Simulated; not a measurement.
Results of a calculation; reference values are marked as such.
Coulomb parameter of the 5f shell of the protactinium ion Pa3+ in the model configuration [Rn] 5f0.5 7s1.5, as a second difference U = [E(n + 0.5) + E(n - 0.5) - 2 E(n)] / (0.5)^2 with all orbitals relaxed. "Bare": the charge of the atom changes with n. "Screened": the 7s shell takes up the change at fixed total charge, which measures U(5f,5f) + U(7s,7s) - 2 U(5f,7s). Code: a radial shooting solver on a logarithmic mesh with Libxc functionals. Model: Dirac Kohn-Sham, PBE, spin-unpolarised, spherical densities, point nucleus; open shells are shared between the two j in proportion to 2j + 1.

case              configuration  E - E(n) (eV)
start          [Rn] 5f0.5 7s1.5          0.000
bare +0.5        [Rn] 5f1 7s1.5        -14.252
bare -0.5            [Rn] 7s1.5         17.734
screened +0.5      [Rn] 5f1 7s1         -3.452
screened -0.5          [Rn] 7s2          4.398

U(bare) = 13.929 eV, U(screened by 7s) = 3.782 eV.

Timing: 5 timed runs behind this took 0.14 to 0.17 s of wall time each (median 0.16 s), on one thread (processor not recorded).
